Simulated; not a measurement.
Results of a calculation; reference values are marked as such.
Dispersion coefficients C6 (hartree bohr^6) between ground-configuration atoms and ions, from the Casimir-Polder integral (3/pi) of alpha_A(iw) alpha_B(iw). Code: a radial shooting solver on a logarithmic mesh with Libxc functionals. Model: scalar-relativistic Kohn-Sham, exchange-only LDA, spin-unpolarised, spherical densities, finite nucleus; Fermi nuclear charge, rms radius of each element as measured or else 0.836 A^(1/3) + 0.57 fm. Response by self-consistent Sternheimer equations with the Hartree and adiabatic exchange-only LDA kernel, the relativistic mass of each level held fixed and spin-orbit coupling left out. For heavy and open-shell atoms this level of theory can miss by tens of per cent.

C6     Te3+      V   Ba3+     Te    Rf+     Ir    At+
Te3+  55.22
V     186.3  927.5
Ba3+  53.69  165.9  53.27
Te    159.3  654.5  148.0  510.3
Rf+   156.6  644.9  145.8  499.4  490.6
Ir    162.3  669.7  151.0  519.2  509.3  529.1
At+   119.2  432.2  114.0  357.9  350.5  364.1  261.5

Static polarisabilities (bohr^3): Te3+ ([Kr] 4d10 5s2 5p1) 10.37, V ([Ar] 3d3 4s2) 85.98, Ba3+ ([Kr] 4d10 5s2 5p5) 8.410, Te ([Kr] 4d10 5s2 5p4) 45.42, Rf+ ([Rn] 5f14 6d1 7s2) 46.72, Ir ([Xe] 4f14 5d7 6s2) 47.89, At+ ([Hg] 6p4) 25.78. The combination rule 2 Ca Cb / ((alpha_b/alpha_a) Ca + (alpha_a/alpha_b) Cb) gives 53.26 for Ba3+-Te3+, against 53.69 from the integral.

Run times: 7 timed runs behind this took 0.48 to 5.2 s of wall time each (median 1 s), on one thread (processor not recorded).
